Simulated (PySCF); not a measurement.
Molecule: `InChI=1S/C5H9NO2/c7-6(8)5-3-1-2-4-5/h5H,1-4H2`.

Molfile (atoms numbered from 1):
```
C5H9NO2
     RDKit          3D

 17 17  0  0  0  0  0  0  0  0999 V2000
    1.6790    0.9794   -1.3596 O   0  0  0  0  0  0  0  0  0  0  0  0
    1.9885    0.3125   -0.3974 N   0  0  0  0  0  0  0  0  0  0  0  0
    3.1064   -0.0663   -0.1399 O   0  0  0  0  0  0  0  0  0  0  0  0
    0.8894   -0.1330    0.5320 C   0  0  0  0  0  0  0  0  0  0  0  0
    0.0801   -1.2344   -0.1714 C   0  0  0  0  0  0  0  0  0  0  0  0
   -1.0826   -0.4943   -0.8238 C   0  0  0  0  0  0  0  0  0  0  0  0
   -1.4546    0.5420    0.2337 C   0  0  0  0  0  0  0  0  0  0  0  0
   -0.1066    1.0047    0.8109 C   0  0  0  0  0  0  0  0  0  0  0  0
    1.4295   -0.4963    1.4128 H   0  0  0  0  0  0  0  0  0  0  0  0
   -0.2949   -1.9183    0.6073 H   0  0  0  0  0  0  0  0  0  0  0  0
    0.6943   -1.8344   -0.8590 H   0  0  0  0  0  0  0  0  0  0  0  0
   -0.7360    0.0058   -1.7411 H   0  0  0  0  0  0  0  0  0  0  0  0
   -1.9143   -1.1618   -1.0938 H   0  0  0  0  0  0  0  0  0  0  0  0
   -2.0470    1.3771   -0.1672 H   0  0  0  0  0  0  0  0  0  0  0  0
   -2.0606    0.0661    1.0225 H   0  0  0  0  0  0  0  0  0  0  0  0
   -0.1587    1.2234    1.8867 H   0  0  0  0  0  0  0  0  0  0  0  0
    0.2405    1.9165    0.3056 H   0  0  0  0  0  0  0  0  0  0  0  0
  1  2  2  0
  2  3  1  0
  2  4  1  0
  4  5  1  0
  5  6  1  0
  6  7  1  0
  7  8  1  0
  8  4  1  0
  4  9  1  0
  5 10  1  0
  5 11  1  0
  6 12  1  0
  6 13  1  0
  7 14  1  0
  7 15  1  0
  8 16  1  0
  8 17  1  0
M  CHG  2   2   1   3  -1
M  END
```

Geometry PBE0-D3(BJ)/def2-SVP throughout; GIAO in PySCF 2.14.0 with density-fitted response routines, gas phase, one conformer, non-relativistic; equivalent atoms averaged; functional PBE0.

A run gave: O3 673.9, O1 624.2, N2 408.2, C4 87.8, C5/C8 35.4, H9 4.70, H10/H16 2.13, H12/H14 2.30, H13/H15 1.69 ppm (shifts δ (against H2O, NH3, TMS at the same level)).

**Question.** Which basis set was used in that run?
A. 6-31G
B. 6-31G*
C. STO-3G
D. 6-311+G(2d,p)

**Answer.** A. O3 tells them apart best: 6-31G gives 673.9, STO-3G gives 603.4, 6-311+G(2d,p) gives 651.7, 6-31G* gives 606.9 ppm.

Wall-clock times with 17 atoms in the input: PBE0/STO-3G NMR shielding, 5.8 s; PBE0/6-31G NMR shielding, 12 s; PBE0/6-31G* NMR shielding, 18 s; PBE0/6-311+G(2d,p) NMR shielding, 55 s. They ran on one thread of Intel Xeon Platinum 8488C. This isn't a like-for-like benchmark. The hosts were shared with other jobs.
